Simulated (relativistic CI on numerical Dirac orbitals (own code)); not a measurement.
Computed by Dirac-Coulomb-Breit CI, separate exchange-only KLI orbitals for each configuration, model QED, unscaled Slater integrals (own radial code, finite nucleus).

Configurations in the expansion (outside the closed core 1s2): 2s2, 2s.2p, 2p2, 2p.3s, 2p.3p, 2s.3s, 2s.3p, 2s.3d, 2s.4s, 2s.4p, 2s.4d, 2s.4f, 2s.5s, 2s.5p, 3s2, 2s.5d, 2s.5f, 2s.5g, 3s.3p, 3p2. Levels of other configurations are missing.

At this charge energies of transitions that change n are usually good to better than 1 %, and those within a shell (Δn = 0) to a few per cent.

Outline of the computed level scheme of Es XCVI. Lowest level of each configuration: 2s2 1S_0 at 0.0 eV; 2s.2p 3P°_0 at 298.5 eV; 2p2 3P_0 at 813.3 eV; 2s.3s 3S_1 at 22428.5 eV; 2s.3p 3P°_1 at 22556.7 eV; 2p.3s 3P°_0 at 22784.4 eV; 2p.3p 3D_1 at 22855.7 eV; 2s.3d 3D_1 at 24372.6 eV; 2s.4s 3S_1 at 29970.2 eV.

Some strong electric-dipole decays among the lowest 36 levels: 2s.3d 3D_2 → 2s.2p 3P°_1 (5.9e+15 s⁻¹); 2s.3d 3D_3 → 2s.2p 3P°_2 (5.5e+15 s⁻¹); 2s.3d 1D_2 → 2s.2p 1P°_1 (4.9e+15 s⁻¹); 2s.3d 3D_1 → 2s.2p 3P°_0 (3.9e+15 s⁻¹); 2p.3p 3P_0 → 2s.2p 3P°_1 (3.2e+15 s⁻¹); 2p.3p 3P_1 → 2s.2p 3P°_2 (2.5e+15 s⁻¹); 2p.3p 3D_1 → 2s.2p 3P°_1 (2.0e+15 s⁻¹); 2s.3p 3P°_1 → 2s2 1S_0 (2.0e+15 s⁻¹).

LS names give the leading component of a level, which can be under half, so a name can repeat, a term be missing and a line seem to break the LS rules.

Run time: the run behind this took 3.5 s (wall time) on one thread (processor not recorded).
